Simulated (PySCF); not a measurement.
Intended: Cl3Se (SMILES Cl[Se](Cl)Cl), doublet, geometry from GFN2-xTB (the spin is typed, not shown lowest), PBE0/6-31G, IEF-PCM(water) in PySCF.

Here is a job for PySCF.
```python
from pyscf import gto, scf, dft, solvent

mol = gto.Mole()
mol.atom = '''
    Se   -0.327516    0.239898    0.168152
    Cl   -1.561405   -1.688170   -0.064466
    Cl    0.752175    2.008461   -0.832091
    Cl    1.464262   -0.800086    0.560253
'''
mol.basis = '6-31g'
mol.charge = 0
mol.spin = 1
mol.verbose = 4
mol.build()

mf = dft.UKS(mol)
mf.xc = 'pbe0'
mf = mf.PCM()
mf.with_solvent.method = 'IEF-PCM'
mf.with_solvent.eps = 'water'
mf.kernel()
```

What the program printed (banner, timings and long lists left out):

```
DIIS = <class 'pyscf.scf.diis.CDIIS'>
diis_start_cycle = 1
diis_space = 8
diis_damp = 0
SCF conv_tol = 1e-09
SCF conv_tol_grad = None
SCF max_cycles = 50
direct_scf = True
direct_scf_tol = 1e-13
number electrons alpha = 43  beta = 42
XC library pyscf.dft.libxc version 7.1.2
    S. Lehtola, C. Steigemann, M. J. T. Oliveira, and M. A. L. Marques,  SoftwareX 7, 1–5 (2018)
XC functionals = pbe0
    C. Adamo and V. Barone,  J. Chem. Phys. 110, 6158 (1999)
    M. Ernzerhof and G. E. Scuseria,  J. Chem. Phys. 110, 5029 (1999)
radial grids:
    Treutler-Ahlrichs [JCP 102, 346 (1995); DOI:10.1063/1.469408] (M4) radial grids

becke partition: Becke, JCP 88, 2547 (1988); DOI:10.1063/1.454033
pruning grids: <function nwchem_prune>
grids dens level: 3
symmetrized grids: False
atomic radii adjust function: <function treutler_atomic_radii_adjust>
small_rho_cutoff = 0
******** <class 'pyscf.solvent.pcm.PCM'> (In testing) ********

WARN: PCM is an experimental feature. It is still in testing.
Features and APIs may be changed in the future.

lebedev_order = 29 (302 grids per sphere)
eps = water
frozen = False
Set gradient conv threshold to 3.16228e-05
tot grids = 77064
Traceback (most recent call last):
  File "input.py", line 21, in <module>
  File "<string>", line 2, in kernel
  File "site-packages/pyscf/scf/hf.py", line 2099, in scf
  File "site-packages/pyscf/scf/hf.py", line 132, in kernel
  File "site-packages/pyscf/solvent/_attach_solvent.py", line 88, in get_veff
  File "site-packages/pyscf/solvent/ddcosmo.py", line 764, in kernel
  File "site-packages/pyscf/solvent/pcm.py", line 470, in _get_vind
  File "site-packages/pyscf/solvent/pcm.py", line 433, in build
TypeError: unsupported operand type(s) for -: 'str' and 'float'
```

### Question
Diagnose this run.

### Answer
Eps was given the solvent's name. The program stops before any SCF cycle: `TypeError: unsupported operand type(s) for -: 'str' and 'float'`. Mend: 78.3553.
```diff
 mf.with_solvent.method = 'IEF-PCM'
-mf.with_solvent.eps = 'water'
+mf.with_solvent.eps = 78.3553
 mf.kernel()
```
The mended run converges to -3780.90147 Eh.
